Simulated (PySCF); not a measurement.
Compound: CH₁₀GeSSi₂.
Z-matrix (Å and degrees, PBE0-D3(BJ)/def2-SVP geometry), rows numbered from 1:
```
Si
S   1  2.1484
Si  2  2.1588  1   99.50
C   3  1.8671  2  107.65  1  -179.74
Ge  4  1.9623  3  114.24  2   178.68
H   1  1.4897  2  106.25  3   179.17
H   1  1.4939  2  111.13  3   -61.31
H   1  1.4939  2  111.10  3    59.66
H   3  1.4954  2  109.70  1    59.42
H   3  1.4954  2  109.65  1   -58.95
H   4  1.1022  3  109.21  2   -59.80
H   4  1.1023  3  109.14  2    57.28
H   5  1.5396  4  109.71  3  -179.04
H   5  1.5398  4  109.88  3    60.89
H   5  1.5399  4  109.85  3   -58.92
```

All values: PBE0/pcSseg-1 and CAM-B3LYP/def2-SVPD (PySCF, non-relativistic), on one gas-phase PBE0-D3(BJ)/def2-SVP geometry that isn't relaxed in the solvent. The solvent is an IEF-PCM continuum (cavity from Bondi-type radii × 1.2). Only the electrostatic response of the medium enters. Spin–orbit coupling is left out although an atom past zinc is present.

Gas phase at PBE0/pcSseg-1: HOMO -7.41 eV, LUMO -0.12 eV, dipole 0.86 D.

Problem. What does the continuum do to the energy, the frontier levels and the dipole at PBE0/pcSseg-1 in tetrahydrofuran and acetonitrile?

Solution. 
```csv
solvent,ε,E(solvent) − E(gas) (kJ/mol),polarisation term (kJ/mol),distortion of the solute (kJ/mol),HOMO (eV),LUMO (eV),dipole (D)
tetrahydrofuran,7.426,-7.32,-8.16,0.84,-7.46,-0.02,1.10
acetonitrile,35.69,-8.78,-10.02,1.24,-7.49,-0.01,1.15
```

Polarisation term: ½ Σ q·V over the induced surface charges. Distortion: the rise of the solute's own energy as its density leaves the gas-phase optimum. From tetrahydrofuran to acetonitrile the lowering changes by a factor 1.20, Onsager's factor (ε − 1)/(2ε + 1) by 1.18 and ε itself by 4.8.

Problem. Which Hirshfeld charges (PBE0/pcSseg-1) respond most in acetonitrile (means over atoms taken as equivalent)?

Solution. 
| atoms | environment | gas (e) | solvent (e) | change |
| --- | --- | --- | --- | --- |
| S2 | sulfur bonded to 2 Si | -0.178 | -0.207 | -0.029 |
| H11/H12 | methylene hydrogen | +0.045 | +0.050 | +0.005 |
| Si3 | SiH2 silicon | +0.303 | +0.307 | +0.004 |
| Si1 | SiH3 silicon | +0.288 | +0.291 | +0.003 |
| Ge5 | germanium bonded to C and 3 H | +0.310 | +0.313 | +0.003 |
| H6/H7/H8 | Si–H hydrogen | -0.070 | -0.068 | +0.002 |
| C4 | sp3 carbon bound to silicon | -0.239 | -0.237 | +0.002 |
| H9/H10 | Si–H hydrogen | -0.079 | -0.077 | +0.002 |

Problem. How do the nuclear quadrupole coupling constants eQVzz/h respond in acetonitrile?

Solution. 
```tsv
nucleus	Q (barn)	gas (MHz)	solvent (MHz)	η gas	η solvent
33S at S2	-0.06781	27.50	26.32	0.54	0.55
73Ge at Ge5	-0.196	-11.98	-10.99	0.00	0.03
```

Gas phase at CAM-B3LYP/def2-SVPD: HOMO -8.64 eV, LUMO 0.63 eV, dipole 0.66 D.

Problem. What does the continuum do to the energy, the frontier levels and the dipole at CAM-B3LYP/def2-SVPD in acetonitrile?

Solution. 
```csv
solvent,ε,E(solvent) − E(gas) (kJ/mol),polarisation term (kJ/mol),distortion of the solute (kJ/mol),HOMO (eV),LUMO (eV),dipole (D)
acetonitrile,35.69,-7.79,-8.95,1.16,-8.70,0.73,0.88
```

The atom shares or the degeneracy of the LUMO differ from the gas phase in acetonitrile, so that column needn't follow one orbital.

Problem. How does the static polarisability (CAM-B3LYP/def2-SVPD, frozen core, with the continuum's full static response) change?

Solution. 
```
      medium  isotropic (au)  principal values (au)  ⟨r²⟩ of the electrons (bohr²)
         gas           122.3     98.7, 108.2, 160.0                         2517.9
acetonitrile           168.3    145.9, 158.6, 200.4                         2518.1
```

The isotropic value in acetonitrile is 1.38 times the gas-phase one; no cavity-field correction is applied. ⟨r²⟩ is taken about the centre of nuclear charge.

Wall time of the runs with 15 atoms in the input: PBE0/pcSseg-1 NMR shielding (3 runs), 41 to 48 s each; TDDFT CAM-B3LYP/def2-SVPD (2 runs), 71 s to 2.4 min each. They ran on one thread of Arm Neoverse N1. This isn't a like-for-like benchmark. The hosts were shared, so the times are rough.
